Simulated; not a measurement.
Reaction (ligand exchange at the Sn–N bond): `O=C=[N][Sn]([F])([F])[F]` + HCl → `[F][Sn]([F])([F])[Cl]` + `N=C=O`

Isolated molecules relaxed with PBE0-D4/def2-TZVP; ΔE leaves out vibrations. CCSD(T)/CBS is the MP2 limit (def2-TZVPP, def2-QZVPP) plus CCSD(T) − MP2 in def2-TZVPP, frozen cores. This one scheme is used for every species. Functionals use def2-TZVPP. HSE06 is defined as in plane-wave codes. def2 core potentials past Kr. For Sn outer-core shells are correlated without core-valence functions, which leaves a few kJ/mol of doubt a bond. One conformer a species, not always the lowest.

| level | ΔE (eV) |
| --- | --- |
| revPBE-D4 | -0.51 |
| r2SCAN-D4 | -0.53 |
| PBE | -0.57 |
| HSE06 | -0.52 |

Question: What does CCSD(T)/CBS give? (An estimate is asked.)

Answer: The calculation gave: -0.42 eV. The listed levels differ from it by -0.09, -0.11, -0.15, -0.10 eV.

Largest T1 diagnostic among the species: 0.018.

In def2-TZVPP, CCSD(T) changes the Hartree–Fock value by +0.04 eV (the triples alone add −0.00 eV) and MP2 changes it by +0.04 eV. From BLYP to BHLYP (50 % exact exchange), in def2-TZVPP and without D4, ΔE moves by +0.08 eV. Leaving LDA and LC-ωPBE aside and taking each functional with its dispersion term where it has one, the values, not all of them listed here, spread over 0.11 eV, from PBE-D4 to PBE-QIDH.

CCSD(T)/CBS has its own doubt, a few kJ/mol and more with outer-core shells, so smaller differences from it don't rank the levels.

Wall times of runs on species here (2 to 7 atoms): revPBE-D4/def2-TZVPP single point (4 runs), 0.2 to 1.9 s each on 2 to 4 threads; LC-wPBE/def2-TZVPP single point (2 runs), 1.4 to 2.5 s each on 4 threads; MP2/def2-QZVPP single point (2 runs), 7 to 17 s each on 4 threads; CCSD(T)/def2-TZVPP single point (4 runs), 0.25 s to 5.9 min each on 2 to 4 threads. The processor was Arm Neoverse V2 (where recorded). Some hosts were shared, so the times are rough. The program was a development build.
